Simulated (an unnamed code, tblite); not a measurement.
Cost and result up the ladder for thioxanthone, `O=c1c2ccccc2sc2ccccc12` (23 atoms). Total charge 0; singlet. Geometry: PBE-D4/def2-SVP.

The unnamed code on 4 threads of Intel Xeon on a shared host; xTB runs through tblite. Times are rough, summed over both states, and most runs start from the orbitals of an earlier one. PBE0-D4/def2-SVP serves as the yardstick here, not as an exact answer. The other state is a doublet.

The xTB rows come from tblite. HOMO above LUMO, or a gap near zero within one spin, warns that the state may not be the lowest or that an electron is smeared out.

Raw xTB energies of ions are shifted by several eV.

```json
{"level": "GFN2-xTB", "functions": "73", "wall time": "–", "vertical IE (eV)": "12.65", "difference from PBE0-D4/def2-SVP (eV)": "4.75", "remarks": "–"}
{"level": "GFN1-xTB", "functions": "81", "wall time": "–", "vertical IE (eV)": "13.66", "difference from PBE0-D4/def2-SVP (eV)": "5.75", "remarks": "–"}
{"level": "PBE-D4/def2-SVP", "functions": "254", "wall time": "54 s", "vertical IE (eV)": "7.69", "difference from PBE0-D4/def2-SVP (eV)": "-0.21", "remarks": "gap within one spin near zero (+1 doublet)"}
{"level": "PBE0-D4/def2-SVP", "functions": "254", "wall time": "59 s", "vertical IE (eV)": "7.91", "difference from PBE0-D4/def2-SVP (eV)": "0.00", "remarks": "–"}
```
